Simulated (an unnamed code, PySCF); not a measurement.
Gas-phase reaction R1 + R2 → P1, each structure at its B3LYP-D3(BJ)/def2-TZVP stationary point, reached from a drawn start (curvature not checked).
R1: H2O3Ti (SMILES [O]=[Ti]([OH])[OH]), charge 0, multiplicity 1.
P1: H4O4Ti (SMILES [OH][Ti]([OH])([OH])[OH]), charge 0, multiplicity 1.
R2, H2O (SMILES O) (charge 0, multiplicity 1):
```xyz
3

O      0.000     0.000     0.390
H      0.000     0.765    -0.195
H      0.000    -0.765    -0.195
```

P less R. No zero-point or thermal terms; no spin–orbit coupling. One arrangement of each flexible species, with no search for the lowest.

Correlated levels freeze the cores. CBS: X⁻³ extrapolation of the correlation energy, Hartree–Fock from the larger set.

Run with the unnamed code; PySCF for the D3/D4 terms. Each number belongs to the level named beside it.

PBE/def2-TZVPP gives -49.02 kcal/mol for the reaction energy.

Q: Predict the shift from PBE, with its sign, for: PBE-D3(BJ)/def2-TZVPP, r2SCAN/def2-TZVPP, PBE0/def2-TZVPP, wB97M-V/def2-TZVPP, B2PLYP/def2-TZVPP, MP2/CBS(def2-TZVPP, def2-QZVPP), MP2/CBS(def2-TZVPP, def2-QZVPP) + ΔCCSD(T)/def2-TZVPP.

A: PBE-D3(BJ)/def2-TZVPP -1.28; r2SCAN/def2-TZVPP -5.07; PBE0/def2-TZVPP -2.57; wB97M-V/def2-TZVPP -3.49; B2PLYP/def2-TZVPP 4.42; MP2/CBS(def2-TZVPP, def2-QZVPP) 11.82; MP2/CBS(def2-TZVPP, def2-QZVPP) + ΔCCSD(T)/def2-TZVPP 3.67 kcal/mol. 3 of 7 lie above PBE; the widest gap is to MP2/CBS(def2-TZVPP, def2-QZVPP).
